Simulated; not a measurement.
Reaction (formal exchange of groups at the Si–B bond): `C[SiH2]B(N)F` + `C1=NC1` → `C[SiH2]C1C=N1` + `NBF`

Gas-phase electronic energies from the program, PBE0-D4/def2-TZVP geometries. CCSD(T)/CBS is the MP2 limit (def2-TZVPP, def2-QZVPP) plus CCSD(T) − MP2 in def2-TZVPP, frozen cores. This one scheme is used for every species. DFT in def2-TZVPP. Each species was taken in one conformer, which may not be the lowest.

`C[SiH2]B(N)F`:

```xyz
12

C     0.583    0.881   -1.738
Si   -0.659    0.469   -0.391
B     0.233   -0.327    1.251
N    -0.189   -1.509    1.854
F     1.290    0.303    1.800
H     1.098   -0.019   -2.082
H     0.093    1.343   -2.598
H     1.336    1.575   -1.359
H    -1.681   -0.487   -0.917
H    -1.395    1.708   -0.003
H     0.254   -1.890    2.675
H    -0.964   -2.047    1.510
```

`C1=NC1`:

Cartesian coordinates in Å:
```
C 0.408 -0.587 0.408
N 0.079 0.400 1.093
C -0.300 0.387 -0.386
H 0.924 -1.530 0.528
H 0.242 1.075 -1.029
H -1.353 0.255 -0.613
```

`C[SiH2]C1C=N1`:

```xyz
12

C    -1.918    0.233   -0.045
Si   -0.318   -0.366    0.712
C     1.070   -0.344   -0.542
C     2.335    0.338   -0.327
N     1.593    1.050   -1.022
H    -2.724    0.241    0.693
H    -2.221   -0.414   -0.872
H    -1.796    1.246   -0.433
H    -0.480   -1.759    1.220
H     0.082    0.509    1.850
H     1.050   -1.093   -1.335
H     3.329    0.359    0.101
```

`NBF`:

```xyz
6

N    -0.340    0.057    0.642
B     0.342   -0.077   -0.562
F    -0.161    0.489   -1.664
H    -0.005   -0.347    1.497
H    -1.204    0.565    0.727
H     1.368   -0.687   -0.640
```

```
             level  ΔE (kJ/mol)  difference from CCSD(T)/CBS
         r2SCAN-D4        -16.3                          4.1
            B97M-V        -14.3                          6.1
           PBE0-D4        -11.8                          8.6
          BHLYP-D4        -20.1                          0.3
           ωB97X-V        -14.9                          5.5
           ωB97M-V        -20.1                          0.3
              PBE0        -10.7                          9.7
           r2SCAN0        -16.2                          4.2
RPA@PBE/def2-TZVPP        -17.8                          2.6
     CCSD/def2-SVP        -15.5                          4.9
  CCSD(T)/def2-SVP        -16.2                          4.2
    MP2/def2-TZVPP        -26.9                         -6.5
   CCSD/def2-TZVPP        -18.1                          2.3
     HF/def2-QZVPP        -21.8                         -1.4
      HF/CBS(def2)        -21.9                         -1.5
    CCSD/CBS(def2)        -19.7                          0.7
       CCSD(T)/CBS        -20.4                            0
```

Problem. What do rigid-rotor, harmonic-oscillator terms from PBE0-D4/def2-TZVP frequencies (298.15 K, 1 bar) make of the CCSD(T)/CBS value? (Estimate.)

Solution. The program gave: ΔZPE = -4.2 kJ/mol, ΔH = -24.9 kJ/mol, ΔS = -3 J/(mol·K), ΔG = -24.1 kJ/mol. Modes under 50 cm⁻¹ make the entropy rough.

Largest T1 diagnostic among the species: 0.012.

Leaving LDA and LC-ωPBE aside and taking each functional with its dispersion term where it has one, the values, not all of them listed here, spread over 10.2 kJ/mol, from B2PLYP to PBE-D4. From BLYP to BHLYP (50 % exact exchange), in def2-TZVPP and without D4, ΔE moves by −3.6 kJ/mol. At CCSD(T), def2-SVP lies +4.2 kJ/mol from the extrapolated value and def2-TZVPP +1.6 kJ/mol.

CCSD(T)/CBS has its own doubt, a few kJ/mol and more with outer-core shells, so smaller differences from it don't rank the levels.

Wall times of runs on species here (6 to 12 atoms): PBE-D4/def2-TZVPP single point (4 runs), 0.45 to 2.6 s each on 2 to 4 threads; LC-wPBE/def2-TZVPP single point (3 runs), 1.1 to 2.5 s each on 2 to 4 threads; r2SCAN-D4/def2-TZVPP single point (4 runs), 0.8 to 4.9 s each on 2 to 4 threads; wB97M-V/def2-TZVPP single point (4 runs), 1.6 to 12 s each on 2 to 4 threads; PBE0-D4/def2-TZVP relaxation (4 runs), 3 to 37 s each on 2 to 4 threads; CCSD(T)/def2-QZVPP single point, 2.8 min on 2 threads. They ran on Arm Neoverse V1 or Intel Xeon Platinum 8375C (where recorded). Some hosts were shared, so the times are rough. The program was a development build.
